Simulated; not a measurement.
`CSC(=N)BO`, 12 atoms. Total charge 0; spin multiplicity 1. All runs use 4 threads of a server CPU on a shared host. Correlated methods freeze the cores.

(1) How many basis functions does each run have, and how long does it take? RHF-CCSD(T)/def2-SVP energy; RHF-MP2/def2-QZVPP energy; RKS PBE0-D4/def2-QZVPP energy; RKS PBE0-D4/def2-TZVP relaxation (7 steps); RKS ωB97M-V/def2-QZVPP energy; RKS B97M-V/def2-TZVPP energy; RKS ωB97M-V/def2-SVP energy; RKS PBE0-D4/def2-SVP energy; RKS r2SCAN0-D4/def2-TZVPP energy; RKS BLYP-D4/def2-TZVPP energy; RHF-CCSD(T)/def2-TZVPP energy; RKS PBE0-D4/def2-TZVP frequencies. (Best estimate.)

Answers

(1) The calculation gave: Other jobs shared the machine, so times are rough.

| level | job | functions | wall time | peak host memory (GiB) |
| --- | --- | --- | --- | --- |
| RKS PBE0-D4/def2-SVP | energy | 118 | 1.7 s | 0.3 |
| RKS BLYP-D4/def2-TZVPP | energy | 281 | 3.8 s | 0.41 |
| RKS ωB97M-V/def2-SVP | energy | 118 | 6 s | 0.4 |
| RKS r2SCAN0-D4/def2-TZVPP | energy | 281 | 9 s | 0.8 |
| RHF-CCSD(T)/def2-SVP | energy | 118 | 12 s | 0.69 |
| RKS B97M-V/def2-TZVPP | energy | 281 | 13 s | 0.5 |
| RKS PBE0-D4/def2-QZVPP | energy | 535 | 16 s | 2.1 |
| RKS ωB97M-V/def2-QZVPP | energy | 535 | 27 s | 2.5 |
| RKS PBE0-D4/def2-TZVP | relaxation (7 steps) | 228 | 46 s | 0.66 |
| RHF-MP2/def2-QZVPP | energy | 535 | 56 s | 4 |
| RHF-CCSD(T)/def2-TZVPP | energy | 281 | 4.2 min | 8.4 |
| RKS PBE0-D4/def2-TZVP | frequencies | 228 | 4.9 min | 0.68 |

Hardware for the timed runs behind this: 4 threads of Intel Xeon Platinum 8375C. The machines were shared with other jobs. The program was a development build.
